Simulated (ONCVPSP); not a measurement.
## Hf: what ONCVPSP 4.0.1 does with a changed input

Command:

```bash
oncvpsp.x < Hf.dat > Hf.out
```

Input:

```
# ATOM AND REFERENCE CONFIGURATION
# atsym  z   nc   nv     iexc    psfile
  Hf 72.00   10    3  -116133      upf
#
#   n    l    f
    1    0    2.00
    2    0    2.00
    2    1    6.00
    3    0    2.00
    3    1    6.00
    3    2   10.00
    4    0    2.00
    4    1    6.00
    4    2   10.00
    4    3   14.00
    5    0    2.00
    5    1    6.00
    5    2    1.00
#
# PSEUDOPOTENTIAL AND OPTIMIZATION
# lmax
    2
#
#   l,   rc,      ep,       ncon, nbas, qcut
    0    1.30    0.00    3    8    4.90
    1    1.90    0.00    5    9    8.90
    2    7.00    0.00    3    7    4.90
#
# LOCAL POTENTIAL
# lloc, lpopt,  rc(5),   dvloc0
    4    5    1.05   -1.00
#
# VANDERBILT-KLEINMAN-BYLANDER PROJECTORs
# l, nproj, debl
    0    2    1.40
    1    1    1.50
    2    2    1.70
#
# MODEL CORE CHARGE
# icmod, fcfact, rcfact
    3    3.25    1.25
#
# LOG DERIVATIVE ANALYSIS
# epsh1, epsh2, depsh
   -5.00    5.00    0.04
#
# OUTPUT GRID
# rlmax, drl
    6.00    0.01
#
# TEST CONFIGURATIONS
# ncnf
    4
# nvcnf
#   n    l    f
    4
    5    0    2.00
    5    1    6.00
    5    2    2.00
    6    0    2.00
#
    4
    5    0    2.00
    5    1    6.00
    5    2    2.00
    6    0    1.00
#
    3
    5    0    2.00
    5    1    6.00
    5    2    2.00
#
    4
    5    0    2.00
    5    1    6.00
    5    2    2.00
    6    0    1.50
#
```

This is an input that runs to its end, with one change: rc of l = 2 set to 7.00 bohr. The unchanged file is no sound one. Note: no bound ghost flagged; GHOST(+) flagged for s at 22.9 eV, d at 161.5 eV.

Task: How does the run end?

Result: The program refuses the input: "test_data: must have rlmax>rcmax".

```
ONCVPSP  (Optimized Norm-Conservinng Vanderbilt PSeudopotential)
scalar-relativistic version 4.0.1

test_data: must have rlmax>rcmax
ERROR: test_data found   1 ERROR; stopping
```
